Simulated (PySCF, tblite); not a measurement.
Species: C3H8O3Si3.
Geometry (GFN2-xTB, Å), atoms numbered from 1 in this order:
```xyz
17
C3H8O3Si3 angstrom
C      4.229    0.867    0.096
C      3.123    0.402    0.167
Si     1.427   -0.322    0.286
C      0.690   -0.548   -1.477
O     -0.497    0.231   -1.523
Si    -0.766    1.270   -0.309
O     -2.248    1.125    0.287
Si    -3.294    0.201    1.120
O      0.371    0.812    0.785
H      5.195    1.280    0.029
H      1.298   -1.480    1.162
H      1.360   -0.191   -2.265
H      0.416   -1.577   -1.723
H     -0.565    2.660   -0.647
H     -2.835    0.117    2.507
H     -4.539    0.949    0.972
H     -3.371   -1.134    0.523
```

Computed, not measured: PBE0/pcSseg-1 in PySCF (dipole) on a GFN2-xTB geometry, gas phase.

Masses are those of the commonest isotopes; rigid-rotor values at the optimised geometry. The values belong to one conformer with, in the numbering `[CH:1]#[C:2][Si@@H:3]1[CH2:4][O:5][Si@@H:6]([O:7][SiH3:8])[O:9]1`, O5–Si6–O7–Si8 69°.

(1) Give the principal moments of inertia and the rotational constants in MHz.

(2) Classify the top.

(3) Is it planar, by Δ = Ic − Ia − Ib?

(4) Give the other two planar moments, Paa and Pbb, and the rms extents of the mass along the axes.

(5) Where do the levels up to J = 2 lie, in MHz?

(6) Predict some low-J microwave lines.

Answers

(1) Ia = 197.06, Ib = 960.09, Ic = 1005.16 u·Å²; 505379 MHz·u·Å²/I gives A = 2565, B = 526.4, C = 502.8 MHz.

(2) A near-prolate asymmetric top; Ray's κ = -0.977.

(3) Not planar: Δ = Ic − Ia − Ib = -151.99 u·Å². For a rigid frame Δ = −2 Σ m c², so Σ m c² = 75.99 u·Å² lies off the ab plane: 16.90 from hydrogen and 59.10 from heavier atoms. The atom farthest from that plane is 2.29 Å away.

(4) Paa = Σ m a² = (Ib + Ic − Ia)/2 = 884.10 and Pbb = Σ m b² = (Ia + Ic − Ib)/2 = 121.06 u·Å². With the mass M = 175.98 u, the rms extents √(P/M) along a, b and c are 2.24, 0.83, 0.66 Å.

(5) Above 0(0,0):
J = 1: 1(0,1) 1029, 1(1,1) 3067, 1(1,0) 3091
J = 2: 2(0,2) 3087, 2(1,2) 5102, 2(1,1) 5173, 2(2,1) 11288, 2(2,0) 11288
Those of J = 1 are B + C, A + C and A + B.

(6) The dipole components are |μa| = 1.53 D, |μb| = 0.05 D, |μc| = 1.18 D. Intensities carry the squares of the components, which stand as 1.00 : 0.00 : 0.60 (a : b : c). Some lines, for components of 0.1 D or more:

```tsv
type	branch	J(Ka,Kc)	MHz	lower level (cm⁻¹)
a	R	1(0,1) ← 0(0,0)	1029	0.000
c	Q	2(1,2) ← 2(0,2)	2015	0.103
a	R	2(1,2) ← 1(1,1)	2035	0.102
c	Q	1(1,1) ← 1(0,1)	2038	0.034
a	R	2(0,2) ← 1(0,1)	2058	0.034
a	R	2(1,1) ← 1(1,0)	2082	0.103
c	R	1(1,0) ← 0(0,0)	3091	0.000
c	R	2(1,1) ← 1(0,1)	4144	0.034
c	Q	2(2,1) ← 2(1,1)	6115	0.173
c	R	2(2,0) ← 1(1,0)	8197	0.103
c	R	2(2,1) ← 1(1,1)	8220	0.102
```

Its GFN2-xTB frequencies are all real (lowest 26 cm⁻¹). Zero-point vibration and centrifugal distortion are left out. A rigid rotor knows nothing of internal rotation, which can split or shift real lines.

Time: 68 s of wall time; peak memory 0.88 GiB. Hardware: Arm Neoverse N1, one thread, shared host with 64 logical CPUs at a one-minute load of 54. This is the PBE0/pcSseg-1 job that gave the dipole, with the shieldings it also computed.
